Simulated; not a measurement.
PBE against B3LYP (VWN5) for C3H7Al (SMILES C=[CH][AlH][CH3]), multiplicity 1. Each level is taken at its own relaxed geometries (where no basis is named, def2-TZVP; correlated levels with the program's default frozen cores; DFT functionals carry a dispersion term only where D3 is named).

The structure compared is the lowest at B3LYP (VWN5) among those that both levels reach and that pass the checks made (modes over 15 cm⁻¹, clear bonding, no singlet with degenerate open orbitals and, where defined, T1 under 0.022 for singlets or 0.03 for open shells and <S²> within 0.1 of the pure value). Its geometry at PBE:

```xyz
11

C      1.8277    -0.7737     0.2368
C      1.4684     0.4659    -0.1458
Al    -0.4052     1.0091    -0.3125
C     -1.8596    -0.2519     0.0787
H      1.0862    -1.5446     0.4746
H      2.8732    -1.0902     0.3348
H      2.2889     1.1643    -0.3611
H     -0.7460     2.5055    -0.7729
H     -1.5180    -1.2585     0.3596
H     -2.4884     0.1291     0.9004
H     -2.5271    -0.3547    -0.7926
```
Charge 0, spin multiplicity 1.

| quantity | PBE | B3LYP (VWN5) | MP2 |
|---|---|---|---|
| C[CH][CH][AlH2] (Cs) above [CH2][CH][AlH][CH3] (Cs) (kcal/mol) | 7.2 | … | 7.8 |
| Cs saddle (mode on H atoms) above the Cs minimum (kcal/mol) | 0.1 | … | - |
| mean Al–H bond (Å) | 1.602 | … | 1.584 |
| mean C–Al bond (Å) | 1.961 | … | 1.955 |
| mean C–C bond (Å) | 1.346 | … | 1.347 |
| mean C–H bond (Å) | 1.099 | … | 1.091 |
| highest mode (cm⁻¹) | 3093 | … | 3218 |
| harmonic zero-point energy (kcal/mol) | 51.03 | … | 53.03 |

Estimate the withheld B3LYP (VWN5) values from the levels shown.


- C[CH][CH][AlH2] (Cs) above [CH2][CH][AlH][CH3] (Cs) (kcal/mol), B3LYP (VWN5): 7.7
- Cs saddle (mode on H atoms) above the Cs minimum (kcal/mol), B3LYP (VWN5): 0.1
- mean Al–H bond (Å), B3LYP (VWN5): 1.587
- mean C–Al bond (Å), B3LYP (VWN5): 1.955
- mean C–C bond (Å), B3LYP (VWN5): 1.338
- mean C–H bond (Å), B3LYP (VWN5): 1.091
- highest mode (cm⁻¹), B3LYP (VWN5): 3159
- harmonic zero-point energy (kcal/mol), B3LYP (VWN5): 52.44

PBE − B3LYP (VWN5): C[CH][CH][AlH2] (Cs) above [CH2][CH][AlH][CH3] (Cs) (kcal/mol) -0.5; Cs saddle (mode on H atoms) above the Cs minimum (kcal/mol) 0.0; mean Al–H bond (Å) +0.015; mean C–Al bond (Å) +0.006; mean C–C bond (Å) +0.008; mean C–H bond (Å) +0.008; highest mode (cm⁻¹) -66; harmonic zero-point energy (kcal/mol) -1.40.

A dash: that level gave no like point that passes the checks.

Energy differences are electronic, without zero-point terms. The ab initio and DFT runs are restricted. MP2 started from a stationary point reached with B3LYP (VWN5)/def2-TZVP. Only some starts were tried; other isomers or loose complexes may lie lower. Modes are matched by rank, not by symmetry. 

B3LYP (VWN5) is itself an approximate functional, so these are differences between two approximations. Differences are taken before rounding.
The multiplicity was held at 1; other spin states were not compared, and one may lie lower.
Bonds are judged by distance (1.2 times the sum of covalent radii, 1.32 for bridging hydrogen, 1.5 where pieces are held stiffly; atoms across a flat four-ring of two O, N, S or halogen bridges, and doubly bridged s-block atoms, are not joined).
